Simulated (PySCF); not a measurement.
An EPR job on `[SiH2][GeH2][GeH2][O][SiH3]` [radical].

Method: UKS B3LYP, def2-TZVP with a decontracted core on Ge, pcH-1 on H O Si, non-relativistic, mean-field spin-orbit, GIAO (PySCF 2.14.0). Geometry: GFN2-xTB. A driver script takes a list of jobs; this job's settings line and coordinates (Å) are shown.

Command:
```bash
OMP_NUM_THREADS=1 python probes_run.py task.json out
```

Input:
```
{"job": {"kind": "epr", "basis": "pcH-1"}, "charge": 0, "multiplicity": 2}
Si    -2.480972    -1.027598     0.237309
Ge    -1.470695     0.693151    -0.989952
Ge     0.353460     2.031463    -0.141275
O      1.449161     0.927466     0.707927
Si     2.108254    -0.535019     0.530856
H     -1.569697    -2.127267     0.584922
H     -3.072434    -0.548824     1.497294
H     -1.001982     0.197411    -2.352491
H     -2.509382     1.708735    -1.448339
H      1.286840     2.757403    -1.114066
H      0.075920     3.014517     0.991004
H      2.395762    -0.945389     1.900984
H      1.138673    -1.441996    -0.110119
H      3.296413    -0.424501    -0.316220
```

Q: Give the output.

A: 
```
UKS, coarse grid
  cycle   1  E = -4813.54073602  |g| = 1.96e+00
  cycle   2  E = -4812.08692072  |g| = 2.08e+00
  cycle   3  E = -4813.24823480  |g| = 1.19e+00
  cycle   4  E = -4813.77274791  |g| = 2.63e-01
  cycle   5  E = -4813.78523662  |g| = 1.39e-01
  cycle   6  E = -4813.79099240  |g| = 1.22e-02
  cycle   7  E = -4813.79104630  |g| = 4.97e-03
  cycle   8  E = -4813.79105703  |g| = 2.59e-03
  cycle   9  E = -4813.79106067  |g| = 1.29e-03
  cycle  10  E = -4813.79106089  |g| = 4.27e-04
UKS, final grid
  cycle   1  E = -4813.79106869  |g| = 4.79e-04
  cycle   2  E = -4813.79106852  |g| = 8.46e-04
  cycle   3  E = -4813.79106877  |g| = 5.79e-05
  cycle   4  E = -4813.79106877  |g| = 4.26e-05
  cycle   5  E = -4813.79106877  |g| = 8.31e-06
E = -4813.79106877 Eh   <S^2> = 0.7525 (exact 0.7500)
g shifts (ppm)      1          2          3
  rmc          -135       -135       -135
  gc             16         56         89
  oz_so       -1108       1913       4598
  total       -1227       1834       4552
hyperfine (MHz)  atom isotope    a_iso     a_fc   dipolar eigenvalues
    0  29Si    -454.02    -454.94   -166.47     83.03     83.45
    1  73Ge     -11.09     -11.12     -3.12      0.77      2.35
    2  73Ge     -30.27     -30.59     -6.05      2.87      3.18
    3   17O      -0.01       0.03     -1.54      0.71      0.83
    4  29Si      -0.36      -0.35     -0.35      0.07      0.28
    5    1H      27.00      26.97     -9.30      1.61      7.69
    6    1H      21.51      21.48     -9.32      1.49      7.83
    7    1H      -1.54      -1.54     -2.20     -1.05      3.24
    8    1H       0.39       0.39     -2.26     -1.06      3.32
    9    1H      30.10      30.10     -0.88      0.00      0.88
   10    1H       7.61       7.60     -1.04     -0.11      1.15
   11    1H       0.24       0.24     -0.54     -0.44      0.98
   12    1H       4.68       4.68     -1.38     -1.08      2.46
   13    1H       1.31       1.31     -0.42     -0.30      0.72
```

rmc, gc and oz_so are the mass-correction, gauge-correction and orbital-Zeeman/spin–orbit parts of the g shift along its three principal axes; a_iso is the isotropic hyperfine coupling and a_fc its Fermi-contact part. The program numbers atoms from 0.

Q: How far is ⟨S²⟩ from the pure-spin value?

A: S = 0.5 gives S(S+1) = 0.75; the run has 0.7525, 0.0025 more.

Q: Get g_iso from the total shifts.

A: Their mean is 1720 ppm; added to g_e = 2.002319 it gives 2.00404.

In short: ⟨S²⟩ 0.752; g_iso 2.0040.

Isolated species at its GFN2-xTB geometry (one conformer only). Scalar relativity, which matters for contact couplings of copper and heavier atoms, is left out.

The run took 6.9 min wall (grids of density and orbitals included) on one thread of an Arm Neoverse V2, shared host with 96 logical CPUs at a one-minute load of 42, and the process peaked at 1.4 GiB of memory.
Labels such as C1 count atoms from 1, the log's own numbers from 0.
